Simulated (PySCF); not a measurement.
Isomers of C3H8Ge, mass 117.984 u with the commonest isotopes. Level of theory: PySCF 2.14.0, PBE0-D3(BJ)/def2-SVP geometry optimisation, gas phase. One conformer each, none proved a minimum here; rigid rotors.

Problem. Order these by dipole moment, largest first.
A. `C=[C](C)[GeH3]`
B. `C1[CH2][GeH2][CH2]1`
C. `C=C[CH2][GeH3]` (Ge(eta1-allyl)H3)

Solution. A (0.67 D), C (0.46 D), B (0.34 D).

Problem. Order these by radius of gyration √(Σ m r²/M), smallest first.
A. `C=[C](C)[GeH3]`
B. Ge(eta1-allyl)H3 (`[H][Ge]([H])([H])[CH2]C=C`)
C. `C1[CH2][GeH2][CH2]1`

Solution. C (1.197 Å), A (1.405 Å), B (1.547 Å).

Problem. Order these by rotational constant C, largest first.
A. Ge(eta1-allyl)H3 (`[H][Ge]([H])([H])[CH2]C=C`)
B. `C=[C](C)[GeH3]`
C. `C1[CH2][GeH2][CH2]1`

Solution. C (3165 MHz), B (2216 MHz), A (1872 MHz).

| SMILES | point group | Ia (u·Å²) | Ib (u·Å²) | Ic (u·Å²) | κ | μa (D) | μb (D) | μc (D) |
| --- | --- | --- | --- | --- | --- | --- | --- | --- |
| C1[CH2][GeH2][CH2]1 | Cs | 57.80 | 120.81 | 159.68 | -0.63 | 0.32 | 0.00 | 0.11 |
| [H][Ge]([H])([H])[CH2]C=C | C1 | 34.05 | 260.66 | 270.03 | -0.99 | 0.12 | 0.45 | 0.02 |
| C=[C](C)[GeH3] | Cs | 59.68 | 177.81 | 228.11 | -0.80 | 0.63 | 0.22 | 0.00 |

Timing: 3 timed runs behind this (PBE0-D3(BJ)/def2-SVP geometry optimisation; inputs of 12 atoms) took 13 to 38 s of wall time each, on one thread of Arm Neoverse V2 (where recorded). Some hosts were shared, so the times are rough.
